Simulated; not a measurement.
Consider the cleavage of the Si–B bond: `[SiH3]BOC[SiH3]` + `BN[SiH2]Cl` → `BN([SiH3])[SiH2]Cl` + `BOC[SiH3]`.

Isolated molecules relaxed with PBE0-D4/def2-TZVP; ΔE leaves out vibrations. CBS: MP2 limit from def2 TZ/QZ plus the TZ coupled-cluster correction, frozen cores. DFT in def2-TZVPP. Each species was taken in one conformer, which may not be the lowest.

`[SiH3]BOC[SiH3]`:

```xyz
14

Si    2.143   -0.789    1.749
B     0.609   -0.367    0.498
O     0.257    0.909    0.300
C    -0.810    1.316   -0.554
Si   -1.763   -0.011   -1.524
H     3.168   -1.607    1.040
H     1.648   -1.609    2.893
H     2.806    0.426    2.296
H     0.000   -1.243   -0.072
H    -1.523    1.878    0.059
H    -0.397    2.034   -1.270
H    -2.496   -0.953   -0.642
H    -0.890   -0.761   -2.461
H    -2.752    0.777   -2.312
```

`BN[SiH2]Cl`:

Cartesian coordinates in Å:
```
B 0.746 1.387 0.142
N 0.585 0.073 -0.321
Si -0.678 -1.013 0.146
Cl -2.045 -1.251 -1.369
H -0.039 1.817 0.937
H 1.660 2.047 -0.258
H 1.254 -0.264 -1.000
H -0.117 -2.358 0.407
H -1.367 -0.439 1.317
```

`BN([SiH3])[SiH2]Cl`:

Cartesian coordinates in Å:
```
B 0.999 0.389 -1.298
N 0.113 0.062 -0.248
Si 0.224 -1.556 0.442
Si -1.006 1.230 0.377
Cl -0.465 1.765 2.286
H 0.988 1.486 -1.779
H 1.758 -0.449 -1.701
H -0.870 -1.695 1.437
H 1.533 -1.740 1.113
H 0.064 -2.565 -0.631
H -2.358 0.637 0.476
H -0.979 2.435 -0.475
```

`BOC[SiH3]`:

Z-matrix (Å, degrees):
```
C
O 1 1.424
Si 1 1.893 2 110.3
H 1 1.094 2 107.9 3 120.2
H 1 1.097 2 110.5 3 -122.4
B 2 1.340 1 122.3 3 113.9
H 3 1.484 1 110.2 2 58.9
H 3 1.486 1 109.3 2 -61.6
H 3 1.488 1 108.5 2 178.9
H 6 1.196 2 116.8 1 -179.0
H 6 1.203 2 120.2 1 1.1
```

Problem. Is it downhill or uphill in electronic energy at CCSD(T)/CBS, and by how much? (Best estimate.)

Solution. Computed: Downhill: ΔE = -66.5 kJ/mol.

Problem. What do these levels give: r2SCAN-D4, PBE0-D4, ωB97X-V, PBE, PBE0, MP2/def2-TZVPP, SCS-MP2/def2-TZVPP, CCSD/def2-TZVPP, MP2/def2-QZVPP, SCS-MP2/def2-QZVPP, MP2/CBS(def2), CCSD/CBS(def2)? (Best estimate.)

Solution. The calculation gave: r2SCAN-D4 -56.8, PBE0-D4 -51.9, ωB97X-V -62.0, PBE -40.2, PBE0 -48.1, MP2/def2-TZVPP -75.8, SCS-MP2/def2-TZVPP -76.0, CCSD/def2-TZVPP -66.7, MP2/def2-QZVPP -77.0, SCS-MP2/def2-QZVPP -77.0, MP2/CBS(def2) -77.0, CCSD/CBS(def2) -67.8 kJ/mol.

Largest T1 diagnostic among the species: 0.015.

The D4 term adds −7.2 kJ/mol with B3LYP and −3.9 kJ/mol with PBE0; it sums over pairs of atoms, weighted by their polarisabilities, and B3LYP, whose exchange is more repulsive, gets the larger term. From PBE to PBE0 (25 % exact exchange), in def2-TZVPP and without D4, ΔE moves by −7.9 kJ/mol.

B3LYP here is the variant with VWN-RPA as its local correlation; programs differ in this.

Wall-clock times of runs on species here (9 to 14 atoms): PBE0-D4/def2-TZVPP single point (4 runs), 1.8 to 4.7 s each; r2SCAN-D4/def2-TZVPP single point (4 runs), 2.7 to 7.5 s each; wB97X-V/def2-TZVPP single point (4 runs), 4.4 to 12 s each; PBE0-D4/def2-TZVP relaxation (4 runs), 15 to 76 s each; PBE0-D4/def2-TZVP vibrational analysis (3 runs), 60 s to 2.8 min each; CCSD(T)/def2-TZVPP single point (4 runs), 32 s to 18 min each. They ran on 2 to 4 threads of Arm Neoverse V1 or Arm Neoverse V2 (where recorded). Some hosts were shared with other jobs. The program was a development build.
